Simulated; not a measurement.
Reaction (germylene formation by 1,1-elimination): `C[S][GeH]([NH2])[F]` → H–F + `C[S][Ge][NH2]`

Gas-phase electronic energies from the program, PBE0-D4/def2-TZVP geometries. CBS: MP2 limit from def2 TZ/QZ plus the TZ coupled-cluster correction, frozen cores. This one scheme is used for every species. Functionals use def2-TZVPP. For Ge outer-core shells are correlated without core-valence functions, which leaves a few kJ/mol of doubt a bond. Scalar relativity is left out up to krypton. Each species was taken in one conformer, which may not be the lowest.

Problem. Is it downhill or uphill in electronic energy at CCSD(T)/CBS, and by how much? (Estimate.)

Solution. The calculation gave: Uphill: ΔE = +102.6 kJ/mol.

Problem. What do these levels give: r2SCAN-D4, B2PLYP, MP2/def2-TZVPP, SCS-MP2/def2-TZVPP, MP2/def2-QZVPP, SCS-MP2/def2-QZVPP? (An estimate is asked.)

Solution. Computed: r2SCAN-D4 116.5, B2PLYP 102.4, MP2/def2-TZVPP 121.3, SCS-MP2/def2-TZVPP 120.0, MP2/def2-QZVPP 113.0, SCS-MP2/def2-QZVPP 113.4 kJ/mol.

Largest T1 diagnostic among the species: 0.014.

The D4 term adds +6.9 kJ/mol with B3LYP and +4.0 kJ/mol with PBE0; it sums over pairs of atoms, weighted by their polarisabilities, and B3LYP, whose exchange is more repulsive, gets the larger term. From PBE to PBE0 (25 % exact exchange), in def2-TZVPP and without D4, ΔE moves by +17.0 kJ/mol.

B3LYP here is the variant with VWN-RPA as its local correlation; programs differ in this.

Wall-clock times of runs on species here (2 to 11 atoms): PBE0-D4/def2-TZVP vibrational analysis, 1.2 s on 2 threads; PBE0-D4/def2-TZVP relaxation (3 runs), 0.76 to 27 s each on 2 threads, plus one NVIDIA H100 GPU for 2 of the runs. The processor was AMD EPYC 7R13 (where recorded). Some hosts and some GPUs were shared with other jobs. The program was a development build.
